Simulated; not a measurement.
Results of a calculation; reference values are marked as such.
All-electron atom: Ag4+ in [Ar] 3d10 4s2 4p5.75 4d7 4f0.25 (fractional occupations, a model configuration). Level of theory: Dirac Kohn-Sham, PBE, spin-unpolarised, spherical densities, point nucleus; open shells fill j = l - 1/2 first (a radial shooting solver on a logarithmic mesh with Libxc functionals).

Normalised radial functions P(r) = r R(r) (large component), r in bohr:

```
   r/bohr * 5s1/2 (the largest magnitude, 0.806, reaches the edge; | marks zero)
 0.001237                             |*
 0.001429                             |*
  0.00165                             |*
 0.001905                             |*
   0.0022                             |*
 0.002562                             |*
 0.002958                             | *
 0.003417                             | *
 0.003946                             | *
 0.004557                             | *
 0.005263                             |  *
 0.006078                             |  *
 0.007019                             |  *
 0.008106                             |  *
 0.009362                             |  *
   0.0109                             |   *
  0.01259                             |   *
  0.01454                             |   *
  0.01679                             |   *
  0.01939                             |   *
  0.02239                             |  *
  0.02586                             |  *
  0.02986                             | *
  0.03449                             |*
  0.03983                             *
    0.046                            *|
  0.05355                          *  |
  0.06185                         *   |
  0.07142                        *    |
  0.08249                       *     |
  0.09526                       *     |
     0.11                        *    |
   0.1271                         *   |
   0.1467                            *|
   0.1695                             | *
   0.1957                             |    *
   0.2278                             |       *
   0.2631                             |        *
   0.3039                             |        *
   0.3509                             |     *
   0.4053                             | *
   0.4681                         *   |
   0.5406                   *         |
   0.6243                *            |
    0.721               *             |
   0.8327                 *           |
   0.9616                       *     |
    1.119                             |  *
    1.293                             |           *
    1.493                             |                   *
    1.724                             |                        *
    1.991                             |                          *
      2.3                             |                        *
    2.656                             |                    *
    3.068                             |              *
    3.543                             |         *
    4.091                             |    *
    4.763                             | *
    5.501                             |*
    6.353                             *
    7.337                             *
    8.473                             *
    9.785                             *
```

5s1/2 (empty): eigenvalue -43.952 eV, 4 radial nodes at r = 0.0390, 0.156, 0.423, 1.07 bohr, <r> = 2.17 bohr, 90 % of the charge inside 3.10 bohr.

Timing: the run behind this took 0.21 s of wall time on one thread (processor not recorded).
